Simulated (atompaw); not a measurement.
## Pseudopotential generation for V: PAW (atompaw), PBE, scalar-relativistic.

```
Element                 : V
Generator               : atompaw 4.2.0.5
Type                    : PAW
Functional              : PBE
Relativity              : scalar-relativistic
Frozen core             : [Ar]
Valence charge          : 5
Reference configuration : 3d3 4s1 4p0 (charge +1)
Partial waves           : 4s (bound): rc 2.15 bohr; 4s channel at -0.45 Ry: rc 2.55 bohr; 4p (bound, empty): rc 2.55 bohr; 4p channel at 1.45 Ry: rc 2.55 bohr; 3d (bound): rc 2.55 bohr; 3d channel at 2.85 Ry: rc 1.10 bohr
Local potential         : bessel scheme, radius 2.00 bohr
Core correction         : smooth core density matched at 1.50 bohr
Augmentation charge     : sinc compensation charge, radius 2.35 bohr; PAW radius 2.55 bohr; waves and projectors: custom rrkj vanderbiltortho
```

All-electron outer shells of the reference configuration (PBE, scalar-relativistic, ld1.x):

```tsv
shell	level (eV)	outermost node (bohr)	outermost maximum (bohr)
3p	-51.65	0.35	0.84
3d	-12.63	–	0.90
4s	-10.90	1.17	2.59
4p	-6.83	1.29	3.20
```

**Question.** Estimate the cutoffs (Ry, on a coarse ladder) from which the occupation-weighted sum of valence levels, in a spherical-Bessel basis at the reference potential, stays within 10 and 1 mRy of its value at 400 Ry.

**Answer.** 15 Ry and 18 Ry.

**Question.** Does the potential have ghost states?

**Answer.** No extra level below or beside the all-electron valence levels (s, p, d, f tested). The logarithmic derivative shows an extra or strongly shifted pseudo pole above the reference energy (s near 0.38 Ry).

**Question.** Is the overlap operator S = 1 + Σ q|β⟩⟨β| positive definite (Bessel basis up to 400 Ry)?

**Answer.** Barely: its lowest eigenvalue is 0.003 (s channel).

**Question.** Which valence shell sets the plane-wave cutoff?

**Answer.** 3d: its level needs 15 Ry to come within 1 mRy, against 8 Ry for 4s.

Cost: the atompaw run behind this needed 1.7 s on one thread (processor not recorded).
